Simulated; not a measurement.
Problem. Name a neutral molecule of C, F, O, Si and H with HOMO–LUMO gap (PBE0/def2-TZVPP) between 8.00 and 8.30 eV and HOMO energy (PBE0/def2-TZVPP) between -8.50 and -8.20 eV (PBE0-D4/def2-TZVP geometry).

Solution. `FC[SiH2]O[SiH3]` (8.26 eV, -8.38 eV); `F[C@@H]1CO[Si@H]1F` (8.23 eV, -8.34 eV); `F[SiH]1C[SiH2]O1` (8.20 eV, -8.46 eV); `OC(F)[SiH2][SiH3]` (8.28 eV, -8.26 eV). Other molecules can fit too; these were computed, each in one conformer that needn't be the lowest.

Wall-clock times of runs on species here: PBE0-D4/def2-TZVP relaxation (4 runs), 19 to 66 s each. They ran on 4 threads of various Arm Neoverse and Intel Xeon processors. Shared hosts; development build.
